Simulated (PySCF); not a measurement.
C3H7Si, charge +1, singlet, geometry from GFN2-xTB (a state made from the parent by changing its charge). Base run: PySCF with HF/6-31G*.

PySCF was given this input:
```python
from pyscf import gto, scf, solvent

mol = gto.M(
    atom='''
C     0.10356918   -1.24085052    0.52503153
C     1.21828014   -0.19107057    0.22537892
Si   -0.08537657    1.02288691   -0.43280626
C    -1.16365139   -0.46343032    0.05155500
H     0.05519672   -1.49141152    1.58048250
H     0.24949851   -2.15910723   -0.03586660
H     1.96268013   -0.53539793   -0.49213124
H     1.77010871    0.12635156    1.10982334
H    -0.19682549    2.35814373   -0.99778320
H    -1.89357284   -0.29256870    0.84246239
H    -1.70100141   -0.95431819   -0.75949220
''',
    basis='6-31g*',
    charge=1,
    verbose=4,
)

mf = scf.RHF(mol)
mf.kernel()
```

Variants of this job, named by their change:

```tsv
change	ΔE vs base (kJ/mol)	HOMO-LUMO gap (eV)
base	0.00	11.93
model = SS(V)PE; solvent = methanol	-222.2	12.23
model = IEF-PCM; solvent = methanol	-236.7	12.21
model = IEF-PCM; solvent = water	___	12.22
model = IEF-PCM; solvent = toluene	-140.2	12.06
model = ddCOSMO; solvent = methanol	-242.7	12.36
model = IEF-PCM; solvent = methanol; vdw_scale = 1.4	-205.6	12.09
model = COSMO; solvent = methanol	___	12.21
model = IEF-PCM; solvent = methanol; vdw_scale = 1.1	-258.8	12.30
model = IEF-PCM; solvent = methanol; vdw_scale = 1.0	___	___
model = IEF-PCM; solvent = methanol; lebedev_order = 11	-236.7	12.21
model = C-PCM; solvent = methanol	-236.8	12.22
```

Task: Some entries are withheld; supply them.

Result: 
- model = IEF-PCM; solvent = water, ΔE vs base (kJ/mol): -241.2
- model = COSMO; solvent = methanol, ΔE vs base (kJ/mol): -233.2
- model = IEF-PCM; solvent = methanol; vdw_scale = 1.0, ΔE vs base (kJ/mol): -289.4
- model = IEF-PCM; solvent = methanol; vdw_scale = 1.0, HOMO-LUMO gap (eV): 12.41

The base is the gas phase, so ΔE is the electrostatic part of solvation at a fixed geometry, without cavity and dispersion terms.
